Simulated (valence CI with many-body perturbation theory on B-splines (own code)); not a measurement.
# E1 line list for No XCVIII

Method: relativistic CI+MBPT: three valence electrons over a frozen Dirac-Fock core [He], radial functions for each j: 11 s, 11 p, 10 d, 8 f, 5 g, 2 h, with the one-electron correlation potential Σ1, the two-electron term Σ2, the three-electron term Σ3, Breit, model QED; selected CI, second order for the rest, scaled by the run's own slope (own B-spline code, finite nucleus).

No measured spectrum was set against this ion. As an estimate, large intervals hold to a few tenths of a per cent, small ones and those within an open d or f shell to about a per cent.

Lines 1 to 50 of 572 in falling wavelength, among levels below 37091 eV, chosen from the strongest by gf and those to the six lowest levels. Wavelengths and rates use the calculated energies. Electric multipoles are in the length gauge, E1 and E2 with the static RPA response of the core. Weak lines are less certain than strong ones. Lines between different terms over intervals too small for the method are left out, as are lines whose strength nearly cancels. The highest levels of a list are the least certain.

Levels are named by their leading jj configuration (3d3/2^4 stands for four electrons in 3d with j = 3/2), which in mixed levels can hold well under half, so a name can repeat and another be missing. Letters in brackets count levels of one name in rising energy.

| λ vac (nm) | Upper | Lower | A (s⁻¹) | S (a.u.) |
| --- | --- | --- | --- | --- |
| 43.38 | (2s 2p1/2 5g9/2) J=11/2 | (2s 2p1/2 5f7/2) J=9/2 | 5.73e+08 | 2.77e-01 |
| 26.20 | (2s 2p1/2 5g7/2) J=7/2 [b] | (2s 2p1/2 5f5/2) J=5/2 [b] | 2.30e+09 | 1.63e-01 |
| 26.12 | (2p1/2^2 5g7/2) J=7/2 | (2p1/2^2 5f5/2) J=5/2 | 2.53e+09 | 1.78e-01 |
| 26.07 | (2s 2p1/2 5g7/2) J=7/2 [a] | (2s 2p1/2 5f5/2) J=5/2 [a] | 2.54e+09 | 1.78e-01 |
| 26.00 | (2s^2 5g7/2) J=7/2 | (2s^2 5f5/2) J=5/2 | 2.56e+09 | 1.78e-01 |
| 25.75 | (2s 2p1/2 5g7/2) J=9/2 | (2s 2p1/2 5f5/2) J=7/2 | 2.63e+09 | 2.21e-01 |
| 24.30 | (2p1/2^2 5f7/2) J=7/2 | (2p1/2^2 5d5/2) J=5/2 | 5.55e+09 | 3.14e-01 |
| 23.67 | (2s 2p1/2 5f7/2) J=5/2 | (2s 2p1/2 5d5/2) J=3/2 | 5.34e+09 | 2.10e-01 |
| 23.63 | (2s 2p1/2 5f7/2) J=7/2 [b] | (2s 2p1/2 5d5/2) J=5/2 [b] | 5.54e+09 | 2.88e-01 |
| 23.47 | (2s 2p1/2 5f7/2) J=7/2 [a] | (2s 2p1/2 5d5/2) J=5/2 [a] | 6.14e+09 | 3.13e-01 |
| 23.37 | (2s 2p1/2 5f7/2) J=9/2 | (2s 2p1/2 5d5/2) J=7/2 | 6.24e+09 | 3.93e-01 |
| 22.69 | (2s^2 5f7/2) J=7/2 | (2s^2 5d5/2) J=5/2 | 6.80e+09 | 3.14e-01 |
| 12.30 | (2s 2p1/2 4f7/2) J=7/2 [b] | (2s 2p1/2 4d5/2) J=5/2 [b] | 9.88e+09 | 7.25e-02 |
| 11.99 | (2s 2p1/2 4f7/2) J=7/2 [a] | (2s 2p1/2 4d5/2) J=5/2 [a] | 1.25e+10 | 8.54e-02 |
| 11.80 | (2s^2 4f7/2) J=7/2 | (2s^2 4d5/2) J=5/2 | 1.35e+10 | 8.74e-02 |
| 11.50 | (2s 2p1/2 5f5/2) J=5/2 [b] | (2s 2p1/2 5d3/2) J=3/2 [b] | 4.02e+10 | 1.81e-01 |
| 11.48 | (2s 2p1/2 5f5/2) J=3/2 | (2s 2p1/2 5d3/2) J=1/2 | 3.59e+10 | 1.07e-01 |
| 11.45 | (2p1/2^2 5f5/2) J=5/2 | (2p1/2^2 5d3/2) J=3/2 | 4.92e+10 | 2.19e-01 |
| 11.35 | (2s 2p1/2 5f5/2) J=5/2 [a] | (2s 2p1/2 5d3/2) J=3/2 [a] | 5.00e+10 | 2.17e-01 |
| 11.34 | (2s^2 5f5/2) J=5/2 | (2s^2 5d3/2) J=3/2 | 5.04e+10 | 2.18e-01 |
| 11.28 | (2s 2p1/2 5f5/2) J=7/2 | (2s 2p1/2 5d3/2) J=5/2 | 5.12e+10 | 2.90e-01 |
| 10.98 | (2s 2p1/2 4f7/2) J=9/2 | (2s 2p1/2 4d5/2) J=7/2 | 1.16e+10 | 7.59e-02 |
| 10.77 | (2p1/2^2 5d5/2) J=5/2 | (2p1/2^2 5p3/2) J=3/2 | 7.65e+10 | 2.83e-01 |
| 10.74 | (2s 2p1/2 5d5/2) J=7/2 | (2s 2p1/2 5p3/2) J=5/2 | 7.68e+10 | 3.75e-01 |
| 10.68 | (2s 2p1/2 5d5/2) J=5/2 [a] | (2s 2p1/2 5p3/2) J=3/2 [a] | 7.79e+10 | 2.81e-01 |
| 10.66 | (2s 2p1/2 5d5/2) J=5/2 [b] | (2s 2p1/2 5p3/2) J=3/2 [b] | 6.64e+10 | 2.38e-01 |
| 10.63 | (2s^2 5d5/2) J=5/2 | (2s^2 5p3/2) J=3/2 | 7.85e+10 | 2.79e-01 |
| 10.42 | (2s 2p1/2 5d5/2) J=3/2 | (2s 2p1/2 5p3/2) J=1/2 | 6.07e+10 | 1.36e-01 |
| 5.989 | (2s 2p1/2 4f5/2) J=5/2 [b] | (2s 2p1/2 4d3/2) J=3/2 [b] | 7.81e+10 | 4.97e-02 |
| 5.966 | (2p1/2 2p3/2 3d3/2) J=5/2 [b] | (2p1/2^2 4p3/2) J=3/2 | 6.63e+10 | 4.17e-02 |
| 5.943 | (2p1/2^2 4f5/2) J=5/2 | (2p1/2^2 4d3/2) J=3/2 | 9.83e+10 | 6.11e-02 |
| 5.889 | (2s^2 4f5/2) J=5/2 | (2s^2 4d3/2) J=3/2 | 9.97e+10 | 6.03e-02 |
| 5.888 | (2s 2p1/2 4f5/2) J=5/2 [a] | (2s 2p1/2 4d3/2) J=3/2 [a] | 9.82e+10 | 5.94e-02 |
| 5.858 | (2s 2p1/2 4f5/2) J=7/2 | (2s 2p1/2 4d3/2) J=5/2 | 1.02e+11 | 8.11e-02 |
| 5.749 | (2s 2p1/2 4d5/2) J=7/2 | (2s 2p1/2 4p3/2) J=5/2 | 1.25e+11 | 9.38e-02 |
| 5.483 | (2s 2p1/2 4d5/2) J=5/2 [a] | (2s 2p1/2 4p3/2) J=3/2 [a] | 2.04e+11 | 9.98e-02 |
| 5.433 | (2s 2p1/2 4d5/2) J=5/2 [b] | (2s 2p1/2 4p3/2) J=3/2 [b] | 1.66e+11 | 7.86e-02 |
| 5.421 | (2s 2p1/2 4d5/2) J=3/2 | (2s 2p1/2 4p3/2) J=1/2 | 1.39e+11 | 4.38e-02 |
| 5.411 | (2s^2 4d5/2) J=5/2 | (2s^2 4p3/2) J=3/2 | 2.14e+11 | 1.00e-01 |
| 5.219 | (2p1/2^2 4d5/2) J=5/2 | (2p1/2^2 4p3/2) J=3/2 | 1.45e+11 | 6.12e-02 |
| 5.067 | (2s 2p3/2 3d3/2) J=7/2 | (2s 2p1/2 4p3/2) J=5/2 | 8.42e+10 | 4.33e-02 |
| 2.860 | (2s 2p1/2 5d3/2) J=3/2 [b] | (2s 2p1/2 5p1/2) J=1/2 [b] | 1.75e+12 | 8.08e-02 |
| 2.858 | (2s 2p1/2 5d3/2) J=1/2 | (2s 2p1/2 5p1/2) J=1/2 [b] | 2.63e+12 | 6.07e-02 |
| 2.833 | (2p1/2^2 5d3/2) J=3/2 | (2p1/2^2 5p1/2) J=1/2 | 3.25e+12 | 1.46e-01 |
| 2.823 | (2s 2p1/2 5d3/2) J=3/2 [a] | (2s 2p1/2 5p1/2) J=1/2 [a] | 3.24e+12 | 1.44e-01 |
| 2.822 | (2s^2 5d3/2) J=3/2 | (2s^2 5p1/2) J=1/2 | 3.28e+12 | 1.45e-01 |
| 2.816 | (2s 2p1/2 5d3/2) J=5/2 | (2s 2p1/2 5p1/2) J=3/2 | 3.25e+12 | 2.15e-01 |
| 2.797 | (2s 2p1/2 5d3/2) J=3/2 [b] | (2s 2p1/2 5p1/2) J=3/2 | 1.50e+12 | 6.49e-02 |
| 2.787 | (2s 2p1/2 5p3/2) J=1/2 | (2s 2p1/2 5s) J=1/2 [b] | 2.91e+12 | 6.21e-02 |
| 2.775 | (2s 2p1/2 5p3/2) J=3/2 [b] | (2s 2p1/2 5s) J=1/2 [b] | 2.04e+12 | 8.58e-02 |

The calculation behind this needed 98 s of wall time on one thread of Arm Neoverse V1. The host was shared with other jobs, which can slow a run.
